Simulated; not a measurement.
BH5O (SMILES B.O) moved off its minimum; all values from the program, cores frozen in correlated methods.
(charge 0, multiplicity 1)
```xyz
7

B      0.90501     0.10401     0.41242
H      1.23067    -1.07271     0.33968
H      1.36801     0.80147    -0.42838
H      0.64107     0.59084     1.48373
O     -0.71385    -0.10574    -0.27533
H     -0.69683    -0.49867    -1.11210
H     -1.14771     0.74638    -0.31248
```

**Question.** Give the forces (eV/Å), the total energy and the dipole at CCSD(T)/cc-pVTZ.

**Answer.** 
| atom | Fx | Fy | Fz |
|---|---|---|---|
| B1 | -0.537 | -0.847 | -0.369 |
| H2 | 0.108 | 0.489 | 0.307 |
| H3 | 0.391 | 0.352 | -0.076 |
| H4 | 0.099 | -0.128 | -0.137 |
| O5 | -0.005 | 0.666 | 2.624 |
| H6 | 0.077 | -0.683 | -2.045 |
| H7 | -0.134 | 0.151 | -0.303 |
Energy -102.8927 hartree, dipole 4.11 D.
